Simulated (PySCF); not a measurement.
# 29Si chemical shifts

In vacuum, one averaged value for each set of equivalent atoms, single conformer, no relativistic terms. PBE0/pcSseg-1 with gauge-including orbitals; coordinates at the GFN2-xTB level; PySCF 2.14.0 with density-fitted response routines.

Shieldings were converted by a linear fit to measured shifts: 29Si: δ = 279.94 − 0.822σ (rms 8.9 ppm, 72 shifts, 25.8 ppm with the 6 outliers that the fit left out vs TMS, solution or neat liquid). A few per cent of atoms miss by over 2 rms, more outside the fitted compound classes.

**Question.** Give the 29Si shifts of `C=N[C@@H]1OC[SiH2]1`, `C/C=C/[Si@@H]1C[SiH2][SiH2][Si@H]1F`, `CC[C@@H](C)[Si@H](N)NC`, `O=C1C[C@H](S[SiH3])OC[SiH2]1`, `CC#C[Si@@H](C[SiH3])[Si@H](F)[SiH3]`, `C=C/C=C\[Si]([SiH3])([SiH3])[SiH2]F`, `CS[Si@@H]1[C@@H](C=O)[C@@H]1O[SiH3]`, `C=NC[SiH2]C=O`.

**Answer.** 
```csv
compound,environment,δ (ppm)
C=N[C@@H]1OC[SiH2]1,"silicon bonded to 2 C, 2 H, in a 4-membered ring",-16.0
[CH3:1]/[CH:2]=[CH:3]/[Si@@H:4]1[CH2:5][SiH2:6][SiH2:7][Si@H:8]1[F:9],"Si8: silicon bonded to F, 2 Si, H, in a 5-membered ring",26.4
[CH3:1]/[CH:2]=[CH:3]/[Si@@H:4]1[CH2:5][SiH2:6][SiH2:7][Si@H:8]1[F:9],"Si4: silicon bonded to 2 C, Si, H, in a 5-membered ring",-38.4
[CH3:1]/[CH:2]=[CH:3]/[Si@@H:4]1[CH2:5][SiH2:6][SiH2:7][Si@H:8]1[F:9],"Si6: silicon bonded to C, Si, 2 H, in a 5-membered ring",-66.5
[CH3:1]/[CH:2]=[CH:3]/[Si@@H:4]1[CH2:5][SiH2:6][SiH2:7][Si@H:8]1[F:9],"Si7: silicon bonded to 2 Si, 2 H, in a 5-membered ring",-115.6
CC[C@@H](C)[Si@H](N)NC,"silicon bonded to C, 2 N, H",-20.3
[O:1]=[C:2]1[CH2:3][C@H:4]([S:5][SiH3:6])[O:7][CH2:8][SiH2:9]1,"Si6: silicon bonded to S, 3 H",-64.8
[O:1]=[C:2]1[CH2:3][C@H:4]([S:5][SiH3:6])[O:7][CH2:8][SiH2:9]1,"Si9: silicon bonded to 2 C, 2 H, in a 6-membered ring",-65.9
[CH3:1][C:2]#[C:3][Si@@H:4]([CH2:5][SiH3:6])[Si@H:7]([F:8])[SiH3:9],"Si7: silicon bonded to F, 2 Si, H",16.7
[CH3:1][C:2]#[C:3][Si@@H:4]([CH2:5][SiH3:6])[Si@H:7]([F:8])[SiH3:9],"Si4: silicon bonded to 2 C, Si, H",-63.8
[CH3:1][C:2]#[C:3][Si@@H:4]([CH2:5][SiH3:6])[Si@H:7]([F:8])[SiH3:9],"Si6: silicon bonded to C, 3 H",-69.1
[CH3:1][C:2]#[C:3][Si@@H:4]([CH2:5][SiH3:6])[Si@H:7]([F:8])[SiH3:9],"Si9: silicon bonded to Si, 3 H",-104.3
[CH2:1]=[CH:2]/[CH:3]=[CH:4]\[Si:5]([SiH3:6])([SiH3:7])[SiH2:8][F:9],"Si8: silicon bonded to F, Si, 2 H",5.1
[CH2:1]=[CH:2]/[CH:3]=[CH:4]\[Si:5]([SiH3:6])([SiH3:7])[SiH2:8][F:9],"Si6/7: silicon bonded to Si, 3 H (×2)",-93.3
[CH2:1]=[CH:2]/[CH:3]=[CH:4]\[Si:5]([SiH3:6])([SiH3:7])[SiH2:8][F:9],"Si5: silicon bonded to C, 3 Si",-97.4
[CH3:1][S:2][Si@@H:3]1[C@@H:4]([CH:5]=[O:6])[C@@H:7]1[O:8][SiH3:9],"Si9: silicon bonded to O, 3 H",-37.0
[CH3:1][S:2][Si@@H:3]1[C@@H:4]([CH:5]=[O:6])[C@@H:7]1[O:8][SiH3:9],"Si3: silicon bonded to 2 C, S, H, in a 3-membered ring",-79.0
C=NC[SiH2]C=O,"silicon bonded to 2 C, 2 H",-53.7
```

Timing: 8 timed runs behind this (PBE0/pcSseg-1 NMR shielding; inputs of 13 to 24 atoms) took 27 s to 2 min of wall time each (median 1.8 min), on one thread of Arm Neoverse N1 or Arm Neoverse V2. The hosts were shared with other jobs.
